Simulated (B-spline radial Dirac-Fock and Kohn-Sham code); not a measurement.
7s photoionisation of Sg near threshold

System: the free seaborgium atom, configuration [Rn] 5f14 6d4 7s2 (predicted ground configuration). The computed 7s threshold is 8.15 eV; without correlation, outer thresholds are uncertain by 1 to 2 eV. With an open shell the threshold is an average over the terms of the final ion.

Model: a relativistic central-field model (Hartree-Slater potential of the initial state, Latter tail, multipole expansion of the photon field, Dirac-Fock thresholds). Program: a B-spline atomic structure program. Interchannel coupling and autoionising resonances are not included, so magnitudes near threshold are approximate.

Question: How do σ and β run from threshold to 400 eV kinetic energy?

Answer: The cross section shows no minimum in this range. It is largest at the lowest energy, 11.4 Mb. β ranges from -0.74 (at 130.9 eV) to 1.47.

```
kinetic energy (eV)   σ (Mb)      β
                1.5     11.4   1.47
                1.9     10.4   1.46
                2.3     9.32   1.45
                2.9     8.16   1.42
                3.7     6.95   1.40
                4.6     5.73   1.36
                5.7     4.55   1.31
                7.2     3.46   1.24
                9.0     2.51   1.15
               11.2     1.73   1.02
               14.0     1.14   0.84
               17.5    0.713   0.60
               21.9    0.434   0.30
               27.4    0.261  -0.03
               34.2    0.158  -0.34
               42.8   0.0983  -0.56
               53.5   0.0624  -0.68
               66.9   0.0403  -0.71
               83.7   0.0268  -0.73
              104.7   0.0185  -0.74
              130.9   0.0130  -0.74
              163.6  0.00924  -0.65
              204.6  0.00664  -0.44
              255.8  0.00461  -0.24
              319.9  0.00311  -0.13
              400.0  0.00226   0.02
```
